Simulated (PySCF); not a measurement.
A GIAO shielding run with PySCF 2.14 (density fitting, non-relativistic, gas phase) on `O[Si@@]1(O[SiH3])CSCCS1`, C3H10O2S2Si2:

```
$ OMP_NUM_THREADS=1 python probes_run.py task.json out

{"job": {"kind": "nmr", "xc": "PBE0", "basis": "pcSseg-1"}, "charge": 0, "multiplicity": 1}
O     -0.823390    -1.770035    -2.446585
Si    -0.430707    -0.800408    -1.217326
O     -1.742782    -0.258790    -0.452608
Si    -2.570298     0.664372     0.610204
C      0.644825    -1.802953    -0.028547
S      1.198019    -0.742587     1.350479
C      2.115182     0.546576     0.445133
C      1.237009     1.527220    -0.308101
S      0.685838     0.888398    -1.931163
H     -1.243878    -1.423672    -3.229499
H     -1.799144     0.732298     1.849796
H     -2.701559     1.983631    -0.010428
H     -3.834706    -0.048957     0.737854
H      0.084177    -2.606436     0.440241
H      1.528702    -2.228790    -0.498959
H      2.673051     1.070729     1.222390
H      2.817580     0.055538    -0.229916
H      0.352136     1.791263     0.272653
H      1.800141     2.431852    -0.537587
```

Hardware: 1 thread of an AMD EPYC 9R45 96-Core, shared host. The job also computes population analyses, field gradients, ring-centre shieldings.

(1) How large is the calculation?

(2) How long does it take, and how much memory does it need?

Answers

(1) 104 electrons, 231 basis functions and 1295 auxiliary functions.

(2) 38 s of wall time, with 14 SCF cycles and 5 response iterations; peak memory 1.1 GiB. Times on a shared host scatter by some tens of per cent.
